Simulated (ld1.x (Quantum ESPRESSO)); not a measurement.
Pseudopotential generation for H: TM, PBE, scalar-relativistic.

The input file (ld1.x (Quantum ESPRESSO) 7.5):

```
&input
   title='H', zed=1., rel=1, dft='PBE', iswitch=3,
   config='1s1 2p-2',
   nld=2, rlderiv=1.30, eminld=-2.0, emaxld=5.0, deld=0.02
 /
 &inputp
   pseudotype=2, tm=.true., lloc=0,
   nlcc=.false.,
   file_pseudopw='H.UPF', file_wfcaegen='ae.wfc', file_wfcncgen='nc.wfc', file_beta='beta', file_chi='chi'
 /
2
2P  2  1  -2.00  -0.15  1.20  1.20  0.0
1S  1  0   1.00   0.00  1.10  1.10  0.0
 &test
   configts(1)='1s1'
 /
```

Command:

```bash
ld1.x < H.in > H.out
```

Output (shortened: banner, matrices, multipoles, cross overlaps and the repeated all-electron block are left out):

```
Program LD1 v.7.5
     --------------------------- All-electron run ----------------------------

     H
     scalar relativistic calculation

     atomic number is  1.00
     dft =PBE   lsd =0 sic =0 latt =0  beta=0.20 tr2=1.0E-14
     Exchange-correlation= PBE
                           (   1   4   3   4   0   0   0)
     mesh = 929 r(mesh) =  99.48432 a.u. xmin = -7.00 dx = 0.01250
     1 Ry =  13.60569312 eV, c = 137.03599908

     n l     nl                  e(Ry)          e(Ha)          e(eV)
     1 0     1S 1( 1.00)        -0.4772        -0.2386        -6.4927

     final scf error:  1.6E-15 reached in  21 iterations

     Etot =      -0.917879 Ry,      -0.458940 Ha,     -12.488386 eV

     Ekin =       0.894520 Ry,       0.447260 Ha,      12.170568 eV
     Encl =      -1.889285 Ry,      -0.944642 Ha,     -25.705025 eV
     Eh   =       0.579625 Ry,       0.289813 Ha,       7.886206 eV
     Exc  =      -0.502741 Ry,      -0.251370 Ha,      -6.840135 eV

     normalization and overlap integrals

     s(1S/1S) =  1.000000  <r> =   1.6358  <r2> =    3.6635  r(max) =   1.0253

     ------------------------ End of All-electron run ------------------------

     --------------------- Generating NC pseudopotential ---------------------

      Generating local pot.: lloc=0, matching radius rcloc =   1.1000

      Wfc   2P  rcut= 1.191  Using Troullier-Martins method

     ------------------- End of pseudopotential generation -------------------

     Computing logarithmic derivative in   1.29210
     Computing logarithmic derivative in   1.29210
     Computing the partial wave expansion
       no projector for channel:   0
     R is outside the sphere for l=    1 j= 0.00

     ---------------------- Testing the pseudopotential ----------------------

     H
     scalar relativistic calculation

     atomic number is  1.00   valence charge is  1.00
     dft =PBE   lsd =0 sic =0 latt =0  beta=0.20 tr2=1.0E-14
     mesh = 929 r(mesh) =  99.48432 xmin = -7.00 dx = 0.01250

     n l     nl             e AE (Ry)        e PS (Ry)    De AE-PS (Ry)
     1 0     1S   1( 1.00)       -0.47721       -0.47721        0.00000

     eps = 6.5E-15  iter =  9

     Etot =      -0.917879 Ry,      -0.458940 Ha,     -12.488386 eV
     Etotps =    -0.917270 Ry,      -0.458635 Ha,     -12.480100 eV

     Ekin =       0.872981 Ry,       0.436491 Ha,      11.877518 eV
     Encl =      -1.867567 Ry,      -0.933783 Ha,     -25.409539 eV
     Ehrt =       0.578879 Ry,       0.289440 Ha,       7.876056 eV
     Ecxc =      -0.501565 Ry,      -0.250782 Ha,      -6.824135 eV

     ---------------------- End of pseudopotential test ----------------------
```

Generation and configuration tests took about 0.26 s on one core of a shared server CPU.

Transferability test of the new file with ld1.x, input:

```
&input
   title='H', zed=1., rel=1, dft='PBE', iswitch=2,
   config='1s1 2p-2'
 /
 &test
   file_pseudo='H.UPF', nconf=2,
   configts(1)='1s1',
   configts(2)='1s0.5'
 /
```

```bash
ld1.x < H.test.in > H.test.out
```

Pseudopotential blocks of its output, shortened (energy terms left out):

```
     ---------------------- Testing the pseudopotential ----------------------

     n l     nl             e AE (Ry)        e PS (Ry)    De AE-PS (Ry)
     1 0     1S   1( 1.00)       -0.47721       -0.47721        0.00000

     eps = 6.3E-15  iter =  9

     Etot =      -0.917879 Ry,      -0.458940 Ha,     -12.488386 eV
     Etotps =    -0.917270 Ry,      -0.458635 Ha,     -12.480100 eV

     ---------------------- End of pseudopotential test ----------------------

          ---------------------- Testing the pseudopotential ----------------------

     n l     nl             e AE (Ry)        e PS (Ry)    De AE-PS (Ry)
     1 0     1S   1( 0.50)       -0.93203       -0.93165       -0.00038

     eps = 6.5E-15  iter = 10

     Etot =      -0.567897 Ry,      -0.283948 Ha,      -7.726632 eV
     Etotps =    -0.567349 Ry,      -0.283674 Ha,      -7.719173 eV
     dEtot_ae =       0.349982 Ry
     dEtot_ps =       0.349922 Ry,   Delta E=       0.000061 Ry

     ---------------------- End of pseudopotential test ----------------------
```
